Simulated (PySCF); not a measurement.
Isomers of C7H8, one conformer each; single-point electronic energies without zero-point terms and without any empirical dispersion term.

Level: PBE0/pcSseg-1 in PySCF, non-relativistic, each on one gas-phase PBE0-D3(BJ)/def2-SVP geometry that isn't relaxed in the solvent. The solvent is an IEF-PCM continuum (cavity from Bondi-type radii × 1.2). Only the electrostatic response of the medium enters.

```json
{"isomer": "`C1=CC=CCC=C1`", "relative energy, gas (kJ/mol)": "0.0", "dipole (D)": "0.34"}
{"isomer": "`C1[C@H]2[C@@H]3[C@H]2[C@@H]2[C@H]1[C@H]32`", "relative energy, gas (kJ/mol)": "116.1", "dipole (D)": "0.03"}
{"isomer": "`C[C@@]12C=C[C@H]3[C@@H]1[C@H]32`", "relative energy, gas (kJ/mol)": "151.5", "dipole (D)": "0.99"}
{"isomer": "`C(C#C)#CCCC`", "relative energy, gas (kJ/mol)": "213.1", "dipole (D)": "1.34"}
```

How do the relative energies look in acetonitrile (ε = 35.69)?

```
                                     isomer  relative energy, solvent (kJ/mol)  E(solvent) − E(gas) (kJ/mol)  dipole in solvent (D)
                             `C1=CC=CCC=C1`                                0.0                         -12.3                   0.51
`C1[C@H]2[C@@H]3[C@H]2[C@@H]2[C@H]1[C@H]32`                              121.4                          -7.0                   0.00
          `C[C@@]12C=C[C@H]3[C@@H]1[C@H]32`                              151.7                         -12.0                   1.34
                              `C(C#C)#CCCC`                              208.2                         -17.2                   1.87
```

The order is unchanged. Conformers: `[CH:1]1=[CH:2][CH:3]=[CH:4][CH2:5][CH:6]=[CH:7]1` with C1–C2–C3–C4 -32°, C3–C4–C5–C6 68°, C4–C5–C6–C7 -68°, C2–C1–C7–C6 32°; `[CH:1]#[C:2][C:3]#[C:4][CH2:5][CH2:6][CH3:7]` with C4–C5–C6–C7 -63°. `C(C#C)#CCCC` gains most from the continuum, and it has the largest gas-phase dipole. The gains span 10.2 kJ/mol, the gas-phase energies 213.1 kJ/mol.

Timing: 8 timed runs behind this (PBE0/pcSseg-1 NMR shielding; inputs of 15 atoms) needed 13 to 55 s of wall time each (median 28 s), on one thread of Intel Xeon Platinum 8488C (where recorded). Some hosts were shared with other jobs.
